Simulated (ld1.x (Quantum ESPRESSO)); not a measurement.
## Transferability test, ultrasoft potential for chromium (Cr)

```json
{"Element": "chromium (Cr)", "Generator": "ld1.x (Quantum ESPRESSO) 7.5", "Type": "ultrasoft", "Functional": "PBEsol", "Relativity": "scalar-relativistic", "Frozen core": "[Ar]", "Valence charge": "6", "Reference configuration": "3d5.5 4s0.5 4p0", "Partial waves": "4s (bound): rcut 2.20, rcutus 2.45 bohr; 4s channel at 2.85 Ry: rcut 2.20, rcutus 2.45 bohr; 4p (bound, empty): rcut 2.65, rcutus 3.55 bohr; 4p channel at 2.05 Ry: rcut 2.65, rcutus 3.55 bohr; 3d (bound): rcut 2.05, rcutus 2.40 bohr; 3d channel at 0.7 Ry: rcut 2.05, rcutus 2.40 bohr", "Local potential": "all-electron potential smoothed inside 3.25 bohr (lloc = -2)", "Core correction": "a·sin(br)/r model core inside 2.10 bohr", "Augmentation charge": "PSQ, radius 2.10 bohr"}
```

Energies are relative to the spin-unpolarised reference configuration 3d5.5 4s0.5 4p0; without spin polarisation the order of configurations can differ from experiment. Not all tests gave a result: test run stopped at test 5 of 7 (negative rho).

| valence configuration | charge | ΔE all-electron (eV) | error AE − PS (meV) |
| --- | --- | --- | --- |
| 3d5 4s1 4p0 | 0 | -0.723 | +5.8 |
| 3d5 4s0 4p0 | +1 | 6.150 | -3.3 |
| 3d4 4s0 4p0 | +2 | 22.164 | -108 |
| 3d2 4s0 4p0 | +4 | 101.187 | -3422 |

Cost: the run behind this took 1.2 s on one thread (processor not recorded).
